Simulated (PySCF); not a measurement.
Isomers of C2H10OSSi2.

All values: PBE0/pcSseg-1 (PySCF) at GFN2-xTB geometries, gas phase, one conformer each.

Question: Rank by the lowest IAO charge on any atom, highest value first.
A. `[CH3:1][Si@:2]([OH:3])([SH:4])[CH2:5][SiH3:6]` with C1–Si2–O3–H -60°, C1–Si2–S4–H 179°, C1–Si2–C5–Si6 -62°
B. `[CH3:1][O:2][CH2:3][SiH2:4][S:5][SiH3:6]` with C1–O2–C3–Si4 180°, O2–C3–Si4–S5 -56°, C3–Si4–S5–Si6 36°
C. `[CH3:1][CH2:2][Si@@H:3]([OH:4])[S:5][SiH3:6]` with C1–C2–Si3–O4 58°, C2–Si3–O4–H 147°, C2–Si3–S5–Si6 51°
D. `[CH3:1][S:2][Si@@H:3]([CH3:4])[O:5][SiH3:6]` with C1–S2–Si3–C4 -164°, S2–Si3–O5–Si6 -47°

Answer: B (-0.441 e), C (-0.787 e), A (-0.843 e), D (-0.888 e).

Question: Rank by dipole moment, highest first.
A. `[CH3:1][S:2][Si@@H:3]([CH3:4])[O:5][SiH3:6]` with C1–S2–Si3–C4 -164°, S2–Si3–O5–Si6 -47°
B. `[CH3:1][O:2][CH2:3][SiH2:4][S:5][SiH3:6]` with C1–O2–C3–Si4 180°, O2–C3–Si4–S5 -56°, C3–Si4–S5–Si6 36°
C. `[CH3:1][Si@:2]([OH:3])([SH:4])[CH2:5][SiH3:6]` with C1–Si2–O3–H -60°, C1–Si2–S4–H 179°, C1–Si2–C5–Si6 -62°
D. `[CH3:1][SiH2:2][Si@@H:3]([OH:4])[S:5][CH3:6]` with C1–Si2–Si3–O4 61°, Si2–Si3–O4–H 154°, Si2–Si3–S5–C6 60°

Answer: B (3.63 D), A (1.46 D), D (1.11 D), C (0.88 D).

All values together:

| SMILES | μ (D) | HOMO (eV) | LUMO (eV) | lowest IAO charge (e) | highest IAO charge (e) | lowest Hirshfeld charge (e) | highest Hirshfeld charge (e) |
| --- | --- | --- | --- | --- | --- | --- | --- |
| CS[Si@@H](C)O[SiH3] | 1.46 | -6.76 | 0.13 | -0.888 (O) | +1.073 (Si) | -0.302 (O) | +0.399 (Si) |
| C[Si@](O)(S)C[SiH3] | 0.88 | -7.22 | 0.56 | -0.843 (C) | +1.191 (Si) | -0.304 (O) | +0.421 (Si) |
| CC[Si@@H](O)S[SiH3] | 1.01 | -7.19 | 0.13 | -0.787 (O) | +1.085 (Si) | -0.299 (O) | +0.396 (Si) |
| COC[SiH2]S[SiH3] | 3.63 | -7.08 | 0.07 | -0.441 (S) | +0.712 (Si) | -0.190 (S) | +0.315 (Si) |
| C[SiH2][Si@@H](O)SC | 1.11 | -6.62 | -0.48 | -0.793 (O) | +0.812 (Si) | -0.308 (O) | +0.304 (Si) |

Conformers: `[CH3:1][S:2][Si@@H:3]([CH3:4])[O:5][SiH3:6]` with C1–S2–Si3–C4 -164°, S2–Si3–O5–Si6 -47°; `[CH3:1][Si@:2]([OH:3])([SH:4])[CH2:5][SiH3:6]` with C1–Si2–O3–H -60°, C1–Si2–S4–H 179°, C1–Si2–C5–Si6 -62°; `[CH3:1][CH2:2][Si@@H:3]([OH:4])[S:5][SiH3:6]` with C1–C2–Si3–O4 58°, C2–Si3–O4–H 147°, C2–Si3–S5–Si6 51°; `[CH3:1][O:2][CH2:3][SiH2:4][S:5][SiH3:6]` with C1–O2–C3–Si4 180°, O2–C3–Si4–S5 -56°, C3–Si4–S5–Si6 36°; `[CH3:1][SiH2:2][Si@@H:3]([OH:4])[S:5][CH3:6]` with C1–Si2–Si3–O4 61°, Si2–Si3–O4–H 154°, Si2–Si3–S5–C6 60°.

Time and hardware: 5 timed runs behind this (PBE0/pcSseg-1 NMR shielding; inputs of 16 atoms) took 19 to 89 s of wall time each (median 43 s), on one thread of various Arm Neoverse and Intel Xeon processors. The hosts were shared, so the times are rough.
